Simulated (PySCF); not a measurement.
# Telling isomers of C8H9NO apart by NMR

[PySCF 2.14: NMR shieldings at PBE0/pcSseg-1/GIAO; structure optimised with GFN2-xTB; non-relativistic Hamiltonian; isolated molecule; one computed conformer; equivalent nuclei averaged]

Scale: $^{1}$H (31.72 ppm) and $^{13}$C (186.93 ppm) vs TMS (reference shieldings calculated alike). Where no couplings were computed, multiplicities follow the n + 1 count of equivalent neighbours, and m marks all less simple cases (inequivalent or close neighbours, rings, F or P nearby). Acid and N–H amide carbonyl carbons lie up to 10 ppm further downfield in solution (hydrogen bonding). Shifts are as computed. Against solution values, carbons near 30 ppm lie about +3 ppm off and those near 130 ppm about +5 ppm. Of 1211 compounds with measured shifts, 218 miss one by over three times the rms of a fit or turn the order of signals round; such compounds aren't used in these exercises. Groups on amide-type nitrogens are kept apart (slow C–N rotation). OH and NH positions are gas-phase values without hydrogen bonding to other molecules.

(1) Tabulate the signals of `C=C1C=C/C1=C/NC(C)=O`, `C=CCc1cc[n+]([O-])cc1`, `N#C[C@@H]1C[C@H]2CC[C@@H]1C2=O`, `NC(=O)C1C=CC=CC=C1` and their relative energies.

(2) What is the quickest way to tell C=C1C=C/C1=C/NC(C)=O from NC(=O)C1C=CC=CC=C1?

(3) What is the quickest way to tell C=C1C=C/C1=C/NC(C)=O from C=CCc1cc[n+]([O-])cc1?

(4) What is the quickest way to tell C=C1C=C/C1=C/NC(C)=O from N#C[C@@H]1C[C@H]2CC[C@@H]1C2=O?

## Answers

(1) 
```json
{"SMILES": "C=C1C=C/C1=C/NC(C)=O", "carbon types": "3×C 3×CH 1×CH2 1×CH3", "δC": "166.5, 156.1, 155.3, 145.8, 126.6, 116.5, 100.7, 24.3", "δH": "7.16 (d, 1H), 6.91 (d, 1H), 6.70 (d, 1H), 6.51 (br, 1H), 5.01 (br s, 1H), 4.69 (br s, 1H), 1.98 (s, 3H)", "E rel. (kcal/mol)": "31.4"}
{"SMILES": "C=CCc1cc[n+]([O-])cc1", "carbon types": "1×C 5×CH 2×CH2", "δC": "148.0, 144.3, 137.6, 132.7, 120.2, 46.1", "δH": "8.25 (d, 2H), 7.16 (d, 2H), 5.98 (m, 1H), 5.43 (m, 1H), 5.20 (m, 1H), 3.23 (d, 2H)", "E rel. (kcal/mol)": "39.4"}
{"SMILES": "N#C[C@@H]1C[C@H]2CC[C@@H]1C2=O", "carbon types": "2×C 3×CH 3×CH2", "δC": "213.1, 126.2, 45.0, 39.6, 33.7, 26.4, 25.8, 25.6", "δH": "2.35 (m, 1H), 2.19 (m, 1H), 2.03 (m, 1H), 2.01 (m, 1H), 1.87 (m, 1H), 1.86 (m, 1H), 1.74 (m, 1H), 1.49 (m, 1H), 1.41 (m, 1H)", "E rel. (kcal/mol)": "0.0"}
{"SMILES": "NC(=O)C1C=CC=CC=C1", "carbon types": "1×C 7×CH", "δC": "173.8, 137.7, 130.4, 124.4, 47.2", "δH": "7.15 (m, 2H), 6.63 (m, 2H), 5.63 (m, 2H), 4.88 (br, 1H), 4.74 (br, 1H), 1.52 (m, 1H)", "E rel. (kcal/mol)": "0.4"}
```

Energies are electronic energies at PBE0/pcSseg-1 on these geometries, without zero-point or thermal terms, each for the one conformer computed, which needn't be the lowest.

(2) Count the carbon signals: 8 against 5. The first has a terminal =CH2 carbon at 100.7 ppm, the second an sp3 CH α to a carbonyl at 47.2 ppm. Their most deshielded carbons lie at 166.5 and 173.8 ppm.

(3) Count the carbon signals: 8 against 6. The first has a methyl carbon α to a carbonyl (CH3) at 24.3 ppm, the second an sp3 CH2 on an aromatic ring at 46.1 ppm. Their most deshielded carbons lie at 166.5 and 148.0 ppm. In the proton spectra the most deshielded non-exchanging signals are 7.16 (d, 1H) and 8.25 (d, 2H).

(4) Both give the same number of carbon signals, but DEPT or the intensities differ. The first has an alkene CH at 155.3 ppm, the second an sp3 CH α to a carbonyl at 45.0 ppm. Their most deshielded carbons lie at 166.5 and 213.1 ppm. In the proton spectra the most deshielded non-exchanging signals are 7.16 (d, 1H) and 2.35 (m, 1H).

Time and hardware: 4 timed runs behind this (PBE0/pcSseg-1 NMR shielding; inputs of 19 atoms) took 30 to 51 s of wall time each, on one thread of Arm Neoverse V1 or Intel Xeon 6975P-C (where recorded). Some hosts were shared, so the times are rough.
